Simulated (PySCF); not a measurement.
C5H9N, SMILES CC(C)=C=CN. Atoms are numbered in the order given.

```xyz
15

C     -1.8825    -1.0855    -0.2017
C     -0.9492     0.0892     0.0007
C     -1.5852     1.3502     0.5468
C      0.3345     0.0226    -0.2873
C      1.6212     0.0033    -0.5702
N      2.6744    -0.2720     0.3220
H     -2.6911    -0.8187    -0.9041
H     -1.3504    -1.9615    -0.5980
H     -2.3638    -1.3665     0.7509
H     -0.8472     2.1551     0.6676
H     -2.0557     1.1535     1.5257
H     -2.3835     1.7030    -0.1290
H      1.9502     0.2832    -1.5800
H      2.3644    -0.7114     1.1835
H      3.4238    -0.8114    -0.1010
```

Geometry: ωB97X-D3(BJ)/def2-SVP. This is a generated structure with no PubChem entry under its InChIKey; it may be hypothetical. One conformer was computed; it need not be the lowest.

Calculation: PBE/def2-TZVP (PySCF).

ESP charges are fitted to the potential on shells at 1.4 to 2.0 van der Waals radii. Atomic charges (e):

```json
[
 {"atom": "C1", "ESP fit": "-0.81", "IAO": "-0.43", "meta-Löwdin": "-0.34", "Mulliken": "[?]", "Löwdin": "-0.27"},
 {"atom": "C2", "ESP fit": "0.65", "IAO": "0.00", "meta-Löwdin": "0.01", "Mulliken": "[?]", "Löwdin": "-0.23"},
 {"atom": "C3", "ESP fit": "-0.61", "IAO": "-0.43", "meta-Löwdin": "-0.35", "Mulliken": "[?]", "Löwdin": "-0.27"},
 {"atom": "C4", "ESP fit": "-0.50", "IAO": "-0.11", "meta-Löwdin": "-0.12", "Mulliken": "-0.06", "Löwdin": "-0.09"},
 {"atom": "C5", "ESP fit": "0.16", "IAO": "-0.10", "meta-Löwdin": "-0.08", "Mulliken": "[?]", "Löwdin": "-0.29"},
 {"atom": "N6", "ESP fit": "-0.75", "IAO": "-0.52", "meta-Löwdin": "-0.44", "Mulliken": "-0.41", "Löwdin": "-0.09"},
 {"atom": "H7", "ESP fit": "0.20", "IAO": "0.15", "meta-Löwdin": "0.12", "Mulliken": "[?]", "Löwdin": "0.13"},
 {"atom": "H8", "ESP fit": "0.20", "IAO": "0.15", "meta-Löwdin": "0.12", "Mulliken": "[?]", "Löwdin": "0.13"},
 {"atom": "H9", "ESP fit": "0.20", "IAO": "0.15", "meta-Löwdin": "0.12", "Mulliken": "[?]", "Löwdin": "0.13"},
 {"atom": "H10", "ESP fit": "0.17", "IAO": "0.16", "meta-Löwdin": "0.13", "Mulliken": "[?]", "Löwdin": "0.13"},
 {"atom": "H11", "ESP fit": "0.15", "IAO": "0.15", "meta-Löwdin": "0.12", "Mulliken": "[?]", "Löwdin": "0.13"},
 {"atom": "H12", "ESP fit": "0.14", "IAO": "0.15", "meta-Löwdin": "0.12", "Mulliken": "[?]", "Löwdin": "0.13"},
 {"atom": "H13", "ESP fit": "0.12", "IAO": "0.16", "meta-Löwdin": "0.13", "Mulliken": "0.11", "Löwdin": "0.15"},
 {"atom": "H14", "ESP fit": "0.36", "IAO": "0.27", "meta-Löwdin": "0.23", "Mulliken": "0.22", "Löwdin": "0.16"},
 {"atom": "H15", "ESP fit": "0.32", "IAO": "0.27", "meta-Löwdin": "0.23", "Mulliken": "0.22", "Löwdin": "0.16"}
]
```

**Question.** Fill in the missing entries. (An estimate is asked for; the answer gives what the named calculation found.)

**Answer.** 
- C1, Mulliken: -0.33
- C2, Mulliken: -0.04
- C3, Mulliken: -0.34
- C5, Mulliken: -0.08
- H7, Mulliken: 0.11
- H8, Mulliken: 0.12
- H9, Mulliken: 0.11
- H10, Mulliken: 0.13
- H11, Mulliken: 0.11
- H12, Mulliken: 0.11

**Question.** Give the Mayer and Wiberg (Löwdin basis) orders of the bonds. (An estimate is asked for; the answer gives what the named calculation found.)

**Answer.** 
```
bond    Mayer  Wiberg
------  -----  ------
C1–C2    0.98    1.22
C2–C3    1.00    1.22
C2–C4    1.93    1.91
C4–C5    1.88    2.01
C5–N6    1.12    1.56
C1–H7    0.95    0.89
C1–H8    0.97    0.90
C1–H9    0.95    0.89
C3–H10   0.97    0.90
C3–H11   0.95    0.89
C3–H12   0.95    0.89
C5–H13   0.93    0.82
N6–H14   0.92    0.94
N6–H15   0.92    0.94
```
